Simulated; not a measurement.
Reactions of C$_{6}$H$_{17}$ClHfN$_{2}$O, SMILES `CC[O][Hf]([Cl])([N](C)C)[N](C)C`.

Computed with an electronic-structure code on PBE0-D4/def2-TZVP structures; ΔE is electronic, products minus reactants. CCSD(T)/CBS adds triple-zeta CCSD(T) − MP2 to the extrapolated MP2 energy (def2 sets, frozen cores). This one scheme is used for every species. DFT in def2-TZVPP. Elements past krypton have def2 core potentials. For Hf, Sn outer-core shells are correlated without core-valence functions, which leaves a few kJ/mol of doubt a bond. Each species was taken in one conformer, which may not be the lowest.

```csv
reaction,HF/CBS(def2) (eV),ωB97X-V (eV),B2PLYP (eV),PBE-D4 (eV),CCSD(T)/CBS(def2) (eV)
`CC[O][Hf]([Cl])([N](C)C)[N](C)C` + `CNC` → `C[N](C)[Hf]([Cl])([N](C)C)[N](C)C` + `CCO`,0.94,0.79,0.78,0.70,0.72
`CC[O][Hf]([Cl])([N](C)C)[N](C)C` + `BN[SiH3]` → `BN([SiH3])CC` + `C[N](C)[Hf]([OH])([Cl])[N](C)C`,0.08,-0.03,0.00,-0.05,-0.07
`CC[O][Hf]([Cl])([N](C)C)[N](C)C` + `PS` → `CSP` + `C[O][Hf]([Cl])([N](C)C)[N](C)C`,0.23,0.25,0.22,0.21,0.26
`CC[O][Hf]([Cl])([N](C)C)[N](C)C` + `[CH3][SnH]([NH2])[OH]` → `C[O][SnH]([CH3])[NH2]` + `C[O][Hf]([Cl])([N](C)C)[N](C)C`,0.64,0.74,0.72,0.73,0.79
`CC[O][Hf]([Cl])([N](C)C)[N](C)C` + `CC(C)(C)N` → `CCNC(C)(C)C` + `C[N](C)[Hf]([OH])([Cl])[N](C)C`,0.19,0.06,0.11,0.07,0.05
```

Largest T1 diagnostic: 0.014, for `C[O][Hf]([Cl])([N](C)C)[N](C)C`.

Wall times of runs on species here (5 to 29 atoms): PBE0-D4/def2-TZVPP single point (14 runs), 1 to 16 s each on 2 to 11 threads, plus one NVIDIA H100 GPU for 6 of the runs; PBE0-D4/def2-TZVP vibrational analysis (7 runs), 20 s to 7.2 min each on 2 to 4 threads. They ran on various AMD EPYC and Arm Neoverse processors (where recorded). Some hosts and some GPUs were shared, so the times are rough. The program was a development build.
